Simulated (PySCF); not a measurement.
One ligand Y is varied and pulled off as a radical: Cd(OH)1–Y. All species are isolated molecules in the gas phase. One relaxed conformer stands for each flexible species; it need not be the lowest. Multiplicities are imposed; where one is given, others were not computed. Strings in code marks are SMILES.

The HOMO from two functionals at the same geometries (TPSS-D3(BJ)/def2-SVP), both in PySCF: PBE-D3(BJ)/def2-TZVP and TPSSh-D3(BJ)/def2-TZVP. 

```csv
species,PBE-D3(BJ)/def2-TZVP (eV)
Y = Cl ([Cd(OH)(Cl)]),-6.77
Y = F ([Cd(OH)(F)]),-6.83
Y = Br ([Cd(OH)(Br)]),-6.69
Y = OH ([Cd(OH)2]),-6.45
Y = NH2 ([Cd(OH)(NH2)]),-5.86
Y = CH3 ([Cd(OH)(CH3)]),-5.98
Y = OCH3 ([Cd(OH)(OCH3)]),-5.76
Y = N(CH3)2 ([Cd(OH)(N(CH3)2)]),-4.59
Y = SH,-6.14
```

### Question
What does TPSSh-D3(BJ)/def2-TZVP give for each?

### Answer

- Y = Cl ([Cd(OH)(Cl)]): -7.47
- Y = F ([Cd(OH)(F)]): -7.54
- Y = Br ([Cd(OH)(Br)]): -7.36
- Y = OH ([Cd(OH)2]): -7.15
- Y = NH2 ([Cd(OH)(NH2)]): -6.41
- Y = CH3 ([Cd(OH)(CH3)]): -6.67
- Y = OCH3 ([Cd(OH)(OCH3)]): -6.43
- Y = N(CH3)2 ([Cd(OH)(N(CH3)2)]): -5.11
- Y = SH: -6.68
Over these rows, drawn at random from the members with no instability flagged (it was tested for open shells, ions and some series alone), PBE minus TPSSh-D3(BJ): mean +0.64 eV, from +0.52 eV to +0.71 eV.
